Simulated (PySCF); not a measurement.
Compound: C6H4INO2.
Atom-mapped SMILES: `[O:1]=[N+:2]([O-:3])[c:4]1[cH:5][cH:6][c:7]([I:8])[cH:9][cH:10]1` (hydrogens: H11 on C5; H12 on C6; H13 on C9; H14 on C10)

The calculation used PBE0-D3(BJ)/def2-SVP geometry optimisation, gas phase, def2 core potentials past Kr in PySCF.

**Question.** List the bond lengths, angles and torsions at this level.

**Answer.** 
```tsv
bond	length (Å)
O1=N2, N2–O3	1.211
N2–C4	1.468
C4–C5, C4–C10	1.391
C5–C6, C9–C10	1.391
C6–C7, C7–C9	1.397
C7–I8	2.096
C5–H11, C10–H14	1.090
C6–H12, C9–H13	1.091
```

Bonds in one row agree within 0.01 Å and their mean is given. A selection of angles:
```tsv
angle	degrees
O1–N2–O3	125.4
O1–N2–C4	117.3
N2–C4–C5	118.9
C5–C4–C10	122.1
C4–C5–C6	119.0
C5–C6–C7	119.4
C6–C7–I8	119.5
C6–C7–C9	121.1
```

Torsions: O1–N2–C4–C5 -1° (synperiplanar).

Of the pairs four or more bonds apart, O1···H11 is among the closest relative to their van der Waals radii: 2.38 Å, 87 % of the sum of Bondi's values. The 6-membered ring C4–C5–C6–C7–C9–C10 has internal angles of 118.9° to 122.1° (sum 720°, against 720° for a flat polygon); it is planar, 0.00 Å rms from its mean plane, widest ring torsion 0°. The 10 heavy atoms lie in one plane (0.006 Å rms). N2 (nitro nitrogen) is planar (angles 125.4°, 117.3° and 117.3°, sum 360.0°, 0.00 Å off the plane of its three neighbours).

Point group: C2v (every atom within 0.08 Å of its image). Not checked by PBE0-D3(BJ)/def2-SVP frequencies.

The PBE0-D3(BJ)/def2-SVP geometry optimisation behind this (14 atoms in its input) needed 2.1 min (wall time) on one thread of Arm Neoverse V1, with a peak memory of 0.73 GiB. The host was shared with other jobs, which can slow a run.
